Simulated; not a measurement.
Species: He II. Configuration: 1s1.

All-electron calculation, scalar-relativistic Kohn-Sham, B86b exchange with PBE correlation, spin-polarised, spherical densities, point nucleus; open shells are filled with parallel spins first. Program: a radial shooting solver on a logarithmic mesh with Libxc functionals.

Energy parts (Ry):
part                    energy
total                 -3.99954
kinetic                3.98815
electron-nucleus      -7.98704
Hartree                1.23996
exchange-correlation  -1.24062

Orbitals (lengths in bohr, moments of r in powers of bohr; <r^-3> diverges for s and p1/2; r(90%) holds 90 % of the orbital's charge):
| orbital | occ. | eigenvalue (Ry) | r(90%) | <r^-3> |
|---|---|---|---|---|
| 1s up | 1 | -3.09930 | 1.36 | - |

The highest occupied level is 1s up at -42.168 eV. Spin moment in Bohr magnetons: 1. The density falls to 0.001 e/bohr^3 at r = 1.99 bohr.

Time and hardware: the run behind this needed 0.06 s of wall time on one thread (processor not recorded).
